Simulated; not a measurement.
Isolated molecules relaxed with PBE0-D4/def2-TZVP; ΔE leaves out vibrations. CCSD(T)/CBS adds triple-zeta CCSD(T) − MP2 to the extrapolated MP2 energy (def2 sets, frozen cores). Functionals use def2-TZVPP. B3LYP here is the variant with VWN-RPA as its local correlation; programs differ in this. One conformer a species, not always the lowest.

Consider the redistribution: `F[SiH](Cl)[SiH2][SiH3]` + `[NH2][Al]([OH])[CH2][SiH3]` → `[NH2][Al]([SiH3])[CH2][SiH3]` + `O[SiH2][SiH](F)Cl`.

Q: Is it downhill or uphill in electronic energy at CCSD(T)/CBS, and by how much? (Best estimate.)

A: Computed: Uphill: ΔE = +59.1 kJ/mol.

Q: What do these levels give: r2SCAN-D4, B3LYP-D4, ωB97X-V, r2SCAN, PBE0, B3LYP, MP2/def2-TZVPP, SCS-MP2/def2-TZVPP, CCSD/def2-TZVPP, CCSD(T)/def2-TZVPP, MP2/CBS(def2), CCSD/CBS(def2)? (An estimate is asked.)

A: Computed: r2SCAN-D4 60.5, B3LYP-D4 57.3, ωB97X-V 56.8, r2SCAN 60.5, PBE0 56.5, B3LYP 57.0, MP2/def2-TZVPP 61.6, SCS-MP2/def2-TZVPP 58.4, CCSD/def2-TZVPP 58.2, CCSD(T)/def2-TZVPP 58.4, MP2/CBS(def2) 62.3, CCSD/CBS(def2) 58.9 kJ/mol.

Largest T1 diagnostic among the species: 0.012.

In def2-TZVPP, CCSD(T) changes the Hartree–Fock value by +5.9 kJ/mol (the triples alone add +0.2 kJ/mol) and MP2 changes it by +9.1 kJ/mol.

Wall-clock times of runs on species here (9 to 15 atoms): PBE0-D4/def2-TZVPP single point (4 runs), 3 to 4 s each on 2 to 4 threads, plus one NVIDIA H100 GPU for one of the runs; PBE0-D4/def2-TZVP vibrational analysis, 3.4 min on 4 threads. They ran on various AMD EPYC and Arm Neoverse processors. The hosts and some GPUs were shared with other jobs. The program was a development build.
